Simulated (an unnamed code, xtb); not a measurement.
GFN2-xTB against PBE0-D3(BJ) for Se2Cl2, multiplicity 1. Each level is taken at its own relaxed geometries (xtb for GFN2-xTB; the unnamed code for the rest; where no basis is named, def2-TZVP; correlated levels with the program's default frozen cores; DFT functionals carry a dispersion term only where D3 is named).

The structure compared is the lowest at PBE0-D3(BJ) among those that both levels reach and that pass the checks made (modes over 15 cm⁻¹, clear bonding, no singlet with degenerate open orbitals and, where defined, T1 under 0.022 for singlets or 0.03 for open shells and <S²> within 0.1 of the pure value). Its geometry at PBE0-D3(BJ):

```xyz
4

Se    -0.6784     0.6242    -0.9253
Se    -0.6784    -0.6242     0.9253
Cl     0.8437    -0.2398    -2.2350
Cl     0.8437     0.2398     2.2350
```
Charge 0, spin multiplicity 1.

| quantity | GFN2-xTB | PBE0-D3(BJ) | MP2 | GFN2-xTB − PBE0-D3(BJ) |
|---|---|---|---|---|
| Cl[Se+](Cl)[Se-] (Cs) above Cl[Se][Se]Cl (C2) (kcal/mol) | 4.9 | 12.7 | 10.9 | -7.8 |
| C2h saddle (mode on Cl atoms) above the C2 minimum (kcal/mol) | 6.6 | 14.0 | - | -7.3 |
| mean Cl–Se bond (Å) | 2.158 | 2.186 | 2.176 | -0.028 |
| mean Se–Se bond (Å) | 2.256 | 2.232 | 2.229 | +0.023 |
| highest mode (cm⁻¹) | 360 | 392 | 406 | -32 |
| harmonic zero-point energy (kcal/mol) | 1.84 | 2.06 | 2.11 | -0.21 |

A dash: that level gave no like point that passes the checks.

Energy differences are electronic, without zero-point terms. The ab initio and DFT runs are restricted. MP2 started from a stationary point reached with PBE0-D3(BJ)/def2-TZVP. Only some starts were tried; other isomers or loose complexes may lie lower. These singlets are restricted; the higher structures may have open shells. Modes are matched by rank, not by symmetry. 

PBE0-D3(BJ) is itself an approximate functional, so these are differences between two approximations. Differences are taken before rounding.
Bonds are judged by distance (1.2 times the sum of covalent radii, 1.32 for bridging hydrogen, 1.5 where pieces are held stiffly; atoms across a flat four-ring of two O, N, S or halogen bridges, and doubly bridged s-block atoms, are not joined).
